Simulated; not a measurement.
Frontier orbitals of `F[C@@H]1CO[C@@H](F)C1`.

Charge 0, multiplicity 1. All single points use the PBE0-D4/def2-TZVP geometry. Basis def2-TZVPP, the Gaussian-basis code of the program.

Orbital energies of one run (eV). Highest occupied ones, from the top: -7.27, -8.05, -8.43, -8.76, -9.29, -9.70, -10.39, -10.57, -11.56, -11.91, -12.33, -13.20, -13.77, -13.99. Empty: 1.08, 1.22, 2.11, 2.33, 2.53, 2.84.

Task: Which functional gave them?
A. r2SCAN
B. BHLYP
C. BLYP
D. CAM-B3LYP

Result: A. HOMO energies: r2SCAN -7.27, CAM-B3LYP -10.08, BLYP -6.84, BHLYP -10.22 eV.

Wall time of a run on this molecule: PBE0-D4/def2-TZVP vibrational analysis, 5.1 min. It ran on 4 threads of Intel Xeon Platinum 8259CL. Shared host; development build.
